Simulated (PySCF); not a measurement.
Computed with ωB97X-D3(BJ)/def2-TZVP // B3LYP-D3(BJ)/def2-TZVP in PySCF. Isolated molecules, 0 K electronic values unless said otherwise. One relaxed conformer stands for a flexible species; it need not be the lowest. Delta-SCF ions had no search for a lower state. Excitations are Tamm–Dancoff values on a coarser integration grid. The basis has no diffuse functions, so Rydberg states are missing or too high.

Reference species (SMILES): `O1[SiH2][SiH2]O[SiH2]1` (neutral, multiplicity 1).

| Quantity | Result |
|---|---|
| HOMO–LUMO gap | 11.53 eV |
| brightest of the four lowest singlets (TDA) | 7.32 eV |
| S1 oscillator strength | 0.026 |
| vertical ionisation energy (Delta-SCF) | 10.14 eV |

After one change: the HOMO–LUMO gap falls by 0.86 eV; the brightest of the four lowest singlets (TDA) decreases by 0.85 eV; the S1 oscillator strength stays essentially unchanged; the vertical ionisation energy (Delta-SCF) decreases by 0.11 eV.

Which change was made? The new species is one of these.
(A) `O=[SiH][Si@@H](O)[SiH3]` (O–Si–Si–Si torsion 119°, Si–Si–O–H torsion -2°)
(B) `O=[Si](O)[SiH2][SiH3]` (Si–Si–O–H torsion -178°, O–Si–Si–Si torsion -108°)
(C) `O=[SiH]O[SiH2][SiH3]` (O–Si–O–Si torsion 0°, Si–O–Si–Si torsion 0°)
(D) `O[Si@@]1([SiH3])O[SiH2]1` (H–O–Si–Si torsion 178°)

B, `O=[Si](O)[SiH2][SiH3]` (Si–Si–O–H torsion -178°, O–Si–Si–Si torsion -108°)
